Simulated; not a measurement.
Gas-phase electronic energies from the program, PBE0-D4/def2-TZVP geometries. CCSD(T)/CBS is the MP2 limit (def2-TZVPP, def2-QZVPP) plus CCSD(T) − MP2 in def2-TZVPP, frozen cores. DFT in def2-TZVPP. Each species was taken in one conformer, which may not be the lowest.

`[NH2][AlH][SiH2]O` + `C[SiH](O)O[SiH3]` → `C[SiH](O)O[SiH2]O` + `[NH2][AlH][SiH3]`  (redistribution)

```tsv
level	ΔE (kJ/mol)	difference from CCSD(T)/CBS
PBE-D4	-46.1	0.2
r2SCAN-D4	-49.1	-2.8
PBE0-D4	-47.2	-0.9
ωB97M-V	-48.3	-2.0
B2PLYP	-44.6	1.7
PBE	-45.0	1.3
r2SCAN	-49.0	-2.7
HF/def2-TZVPP	-41.0	5.3
MP2/def2-TZVPP	-47.2	-0.9
SCS-MP2/def2-TZVPP	-44.1	2.2
CCSD/def2-TZVPP	-47.2	-0.9
CCSD(T)/def2-TZVPP	-48.3	-2.0
HF/def2-QZVPP	-40.1	6.2
HF/CBS(def2)	-40.0	6.3
MP2/CBS(def2)	-45.2	1.1
CCSD/CBS(def2)	-45.2	1.1
CCSD(T)/CBS	-46.3	0
```

Largest T1 diagnostic among the species: 0.013.

In def2-TZVPP, CCSD(T) changes the Hartree–Fock value by −7.3 kJ/mol (the triples alone add −1.1 kJ/mol) and MP2 changes it by −6.2 kJ/mol.

CCSD(T)/CBS has its own doubt, a few kJ/mol and more with outer-core shells, so smaller differences from it don't rank the levels.

Wall-clock times of runs on species here: PBE0-D4/def2-TZVP vibrational analysis (2 runs), 72 s to 2.1 min each. They ran on 2 threads of AMD EPYC 7B13 or Arm Neoverse V2. Shared hosts; development build.
